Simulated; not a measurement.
A set of 12 reactions (ligand exchange), with CCSD(T)/CBS values in kJ/mol:

| reaction | ΔE |
| --- | --- |
| `[SiH3][CH2][AlH][S][SiH3]` + `NC=O` → `O=CN[SiH3]` + `[CH3][AlH][S][SiH3]` | -41.6 |
| `[OH][GeH2][SnH3]` + `NCF` → `FC[NH][SnH3]` + `[OH][GeH3]` | 48.1 |
| `BN[SiH2][SiH3]` + `CN[SiH2]O` → `CN([SiH3])[SiH2]O` + `BN[SiH3]` | -55.9 |
| `[BH2][GeH2][SiH3]` + `BN` → `BNB` + `[SiH3][GeH3]` | -105.9 |
| `C[SiH2]C[SiH2]O` + `[SiH3]P` → `O[SiH2]P[SiH3]` + `C[SiH2]C` | -21.7 |
| `C[SiH2][CH2][GeH3]` + `CCS` → `CCS[SiH2]C` + `[CH3][GeH3]` | -54.8 |
| `C[Si](F)(Cl)[SeH]` + PH₃ → `P[SeH]` + `C[SiH](F)Cl` | 50.0 |
| `CB(C)[SeH]` + `O[SiH3]` → `CB(C)O[SiH3]` + H₂Se | -49.9 |
| `CC[SiH2]C#N` + PH₃ → `CC[SiH2]P` + `C#N` | 25.7 |
| `[SiH3]N([SiH2]Cl)[SiH2]Cl` + `C[SiH](S)Cl` → `C[SiH](Cl)S[SiH2]Cl` + `[SiH3]N[SiH2]Cl` | -6.8 |
| `CO[Si@@H](N)[Si@H](N)F` + `N[SiH2]N` → `N[SiH2]N[SiH](N)F` + `CO[SiH2]N` | -101.2 |
| `C[SiH2]C[SiH2]O` + `C=N` → `C=N[SiH2]C` + `C[SiH2]O` | -33.3 |

Gas-phase electronic energies from the program, PBE0-D4/def2-TZVP geometries. CBS: MP2 limit from def2 TZ/QZ plus the TZ coupled-cluster correction, frozen cores. This one scheme is used for every species. DFT in def2-TZVPP. def2 core potentials past Kr. For Ge, Se, Sn outer-core shells are correlated without core-valence functions, which leaves a few kJ/mol of doubt a bond. Scalar relativity is left out up to krypton. One conformer a species, not always the lowest.

**Question.** Give the mean, mean absolute and largest difference (level minus CCSD(T)/CBS, kJ/mol) for: r2SCAN-D4, PBE0-D4, ωB97X-V, ωB97M-V, B2PLYP, r2SCAN, PBE0, MP2/def2-TZVPP, CCSD/def2-TZVPP, HF/def2-QZVPP, MP2/def2-QZVPP, HF/CBS(def2), MP2/CBS(def2), CCSD/CBS(def2). (Best estimate.)

**Answer.** The calculation gave: 
| level | mean | mean absolute | largest |
| --- | --- | --- | --- |
| r2SCAN-D4 | 0.2 | 3.7 | 8.7 |
| PBE0-D4 | 2.7 | 6.5 | 15.9 |
| ωB97X-V | -0.3 | 2.6 | -7.2 |
| ωB97M-V | -0.8 | 2.5 | -8.3 |
| B2PLYP | -2.2 | 3.8 | -8.6 |
| r2SCAN | 0.0 | 3.8 | 9.6 |
| PBE0 | 2.2 | 6.8 | 18.9 |
| MP2/def2-TZVPP | -1.8 | 3.7 | -9.7 |
| CCSD/def2-TZVPP | -0.3 | 3.0 | -5.7 |
| HF/def2-QZVPP | -7.2 | 11.2 | -21.1 |
| MP2/def2-QZVPP | -2.0 | 3.5 | -9.8 |
| HF/CBS(def2) | -7.3 | 11.3 | -21.3 |
| MP2/CBS(def2) | -1.8 | 3.4 | -9.0 |
| CCSD/CBS(def2) | -0.3 | 1.4 | -2.8 |

The largest T1 diagnostic in the set is 0.016, for `NC=O` (customary mark 0.02).

CCSD(T)/CBS is a level of theory with its own doubt, and the functionals carry their triple-zeta basis error, so these figures describe this set and don't rank the functionals.

Wall times of runs on species here (3 to 16 atoms): PBE0-D4/def2-TZVPP single point (46 runs), 0.3 to 10 s each on 2 to 4 threads, plus one NVIDIA H100 GPU for 8 of the runs; B97M-V/def2-TZVPP single point (35 runs), 0.85 to 20 s each on 2 to 4 threads, plus one NVIDIA H100 GPU for one of the runs; CCSD(T)/def2-QZVPP single point (10 runs), 3.6 to 29 s each on 2 to 4 threads, plus one NVIDIA H100 GPU for 4 of the runs; PBE0-D4/def2-TZVP vibrational analysis (35 runs), 3.6 s to 5.7 min each on 2 to 4 threads, plus one NVIDIA H100 GPU for one of the runs. They ran on various AMD EPYC, Arm Neoverse and Intel Xeon processors (where recorded). Some hosts and some GPUs were shared, and the program was a development build.
